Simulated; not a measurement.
Spin polarisation of the 7p4 shell in neutral livermorium. Start: [Rn] 5f14 6d10 7s2 7p(up 2, down 2); electrons of 7p are moved from spin down to spin up, other shells keep equal spins. All-electron calculation, scalar-relativistic Kohn-Sham, PBE, spin-polarised, spherical densities, point nucleus. Program: a radial shooting solver on a logarithmic mesh with Libxc functionals.

moment (Bohr magnetons) = 0: E - E(0) (eV) 0.000; e(7p up) (eV) -5.180; e(7p down) (eV) -5.180; 7s down minus up (eV) 0.000; 6d down minus up (eV) 0.000; 6p down minus up (eV) 0.000
moment (Bohr magnetons) = 0.5: E - E(0) (eV) -0.034; e(7p up) (eV) -5.311; e(7p down) (eV) -5.037; 7s down minus up (eV) 0.178; 6d down minus up (eV) 0.057; 6p down minus up (eV) 0.015
moment (Bohr magnetons) = 1: E - E(0) (eV) -0.137; e(7p up) (eV) -5.429; e(7p down) (eV) -4.882; 7s down minus up (eV) 0.356; 6d down minus up (eV) 0.113; 6p down minus up (eV) 0.029
moment (Bohr magnetons) = 1.5: E - E(0) (eV) -0.308; e(7p up) (eV) -5.536; e(7p down) (eV) -4.713; 7s down minus up (eV) 0.535; 6d down minus up (eV) 0.171; 6p down minus up (eV) 0.044
moment (Bohr magnetons) = 2: E - E(0) (eV) -0.548; e(7p up) (eV) -5.630; e(7p down) (eV) -4.534; 7s down minus up (eV) 0.715; 6d down minus up (eV) 0.229; 6p down minus up (eV) 0.058

At moment 2 the spin-polarisation energy is -0.548 eV and the 7p exchange splitting 1.096 eV, that is 0.548 eV per Bohr magneton; E = -I m^2/4 would give I = 0.548 eV.

Cost: 5 timed runs behind this needed 0.45 to 0.49 s of wall time each (median 0.47 s), on one thread (processor not recorded).
